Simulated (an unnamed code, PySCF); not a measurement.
Caution, from a PySCF single point (B3LYP-D3(BJ)/def2-TZVPD) at this geometry: the highest occupied level lies above zero, so the state may not be bound. This triplet is an excited state, 1.20 eV above the relaxed singlet at the level B3LYP-D3(BJ)/def2-TZVPD // B3LYP-D3(BJ)/def2-SVPD (PySCF).

Species: CH₃BF, SMILES `C[B-]F` (excited triplet) (charge -1, multiplicity 3).

**Question.** Give a relaxed geometry from B3LYP-D3(BJ)/def2-SVPD (unnamed code).

**Answer.** the end point of this relaxation (outside a Z-matrix the atoms follow the SMILES, hydrogens last).
Bond lengths (Å): C1–B2 1.595, C1–H4 1.120, C1–H5 1.120, C1–H6 1.104, B2–F3 1.429. Angles (°): B2–C1–H4 113.9, B2–C1–H5 113.9, B2–C1–H6 110.6, H4–C1–H5 105.2, H4–C1–H6 106.3, H5–C1–H6 106.3, C1–B2–F3 119.4.
